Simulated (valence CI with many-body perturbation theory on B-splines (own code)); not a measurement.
# Sg⁵⁶⁺: key properties

Calculated by valence CI with perturbative core correlation (CI+MBPT): four valence electrons over a frozen Dirac-Fock core [Kr] 4d10, radial functions for each j: 7 s, 7 p, 7 d, 7 f, 4 g, 2 h, with the one-electron correlation potential Σ1, the two-electron term Σ2, the three-electron term Σ3, Breit, model QED; selected CI, second order for the rest, scaled by the run's own slope (own B-spline code, finite nucleus).

No measured spectrum was set against this ion. As an estimate, large intervals hold to a few tenths of a per cent, small ones and those within an open d or f shell to about a per cent. The list stops below the first excitations out of the core. The start configuration was taken from a lighter ion of the sequence.

Levels are named by their leading jj configuration (3d3/2^4 stands for four electrons in 3d with j = 3/2), which in mixed levels can hold well under half, so a name can repeat and another be missing.

Rates and lifetimes use the calculated energies. Strong lines usually hold to 10 to 20 %, long lifetimes can be off by a factor of two.

**Question.** What is the ground level?

**Answer.** (4f5/2^4) J=4, composition 40 % 4f⁴ ³H + 35 % 4f⁴ ⁵I + 10 % 4f⁴ ¹G, g = 0.787.

**Question.** What is the ionisation energy?

**Answer.** 3357 eV.

**Question.** Name the longest-lived excited levels whose lifetime is computed, and their main decay.

**Answer.** (4f5/2^4) J=2 at 6.77 eV lives 24.9 s, mostly by E2 to (4f5/2^4) J=4; (4f5/2^3 4f7/2) J=8 at 35.59 eV lives 1.20 s, mostly by M1 to (4f5/2^3 4f7/2) J=7; (4f5/2^3 4f7/2) J=7 at 34.99 eV lives 199 ms, mostly by M1 to (4f5/2^3 4f7/2) J=6.

**Question.** How well does LS coupling describe the low levels?

**Answer.** Among the lowest 20 levels the leading LS term, summed over configurations, holds 39 % on average. For single configurations the figures are 39 % in LS and 96 % in jj coupling. Terms mix most in the J = 4 level at 51.54 eV, where the leading one holds 22 %.

Time and hardware: the run behind this needed 2.2 min of wall time on one thread of Intel Xeon at 2.3 GHz. The host was shared with other jobs, which can slow a run.
